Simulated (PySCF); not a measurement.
A spin–spin coupling run with PySCF 2.14 (density fitting, non-relativistic, gas phase) on cyclo-(H2GeCH2)2:

```
$ OMP_NUM_THREADS=1 python probes_run.py task.json out

{"job": {"kind": "j", "xc": "PBE", "basis": "pcJ-1"}, "charge": 0, "multiplicity": 1}
Ge    -0.333646     1.314257    -0.285624
H     -0.474900     1.888912    -1.710104
H     -0.630818     2.422376     0.745549
C      1.372302     0.350346     0.022102
Ge     0.353633    -1.332328     0.277529
H      0.641054    -2.407772    -0.789852
H      0.507492    -1.948912     1.683055
C     -1.354378    -0.361198     0.004301
H      1.924094     0.682213     0.913706
H      2.063787     0.350556    -0.832012
H     -2.012068    -0.345106     0.885401
H     -1.941082    -0.696094    -0.863051
```

Hardware: 1 thread of an Intel Xeon, shared host. The job also computes field gradients.

Problem. How large is the calculation?

Solution. 84 electrons, 216 basis functions and 1070 auxiliary functions.

Problem. How long does it take, and how much memory does it need?

Solution. 74 s of wall time, with 12 SCF cycles; peak memory 0.8 GiB. Times on a shared host scatter by some tens of per cent.

Problem. And these other runs on the same molecule and hardware: GIAO shielding at B3LYP/pcSseg-1 (pcSseg-2 on Ge); GIAO shielding at PBE/pcSseg-1 (pcSseg-2 on Ge); GIAO shielding at PBE0/pcSseg-1 (pcSseg-2 on Ge)?

Solution. B3LYP/pcSseg-1 (pcSseg-2 on Ge): 200 functions, 62 s; PBE/pcSseg-1 (pcSseg-2 on Ge): 200 functions, 97 s; PBE0/pcSseg-1 (pcSseg-2 on Ge): 200 functions, 99 s.
